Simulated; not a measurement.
Task: These are the eigenvalues of the occupied orbitals of an atom or ion with whole-number occupations (Ry). Calculated with a radial shooting solver on a logarithmic mesh with Libxc functionals: Dirac Kohn-Sham, PBE, spin-unpolarised, spherical densities, point nucleus.

1s1/2: -8742.622
2s1/2: -1640.036
2p1/2: -1581.500
2p3/2: -1284.402
3s1/2: -416.0332
3p1/2: -389.5313
3p3/2: -320.8755
3d3/2: -279.2959
3d5/2: -265.4606
4s1/2: -107.2954
4p1/2: -95.33584
4p3/2: -77.33861
4d3/2: -58.40994
4d5/2: -55.11347
4f5/2: -30.22761
4f7/2: -29.36055
5s1/2: -24.56526
5p1/2: -19.89305
5p3/2: -15.58079
5d3/2: -8.76192
5d5/2: -8.12023
6s1/2: -4.34223
6p1/2: -2.96604
6p3/2: -2.23299
5f5/2: -1.03634
7s1/2: -0.75882
6d3/2: -0.72308

Which element is it, and in what charge state? The configuration may be excited. Open shells, if any, fill j = l - 1/2 first.

Result: Z = 93, neptunium, charge +1: Np+ in [Hg] 5f4 6p4 6d3 7s1. The list shows which subshells hold electrons but not how many an open one holds; the 1s level, -4371.3 hartree, gives Z - s = 93.5 by -(Z - s)^2/2, which with screening and relativity narrows Z to a few neighbours, and the depths of the outer levels then fix element, charge and occupations together.

Time and hardware: the run behind this took 0.22 s of wall time on one thread (processor not recorded).
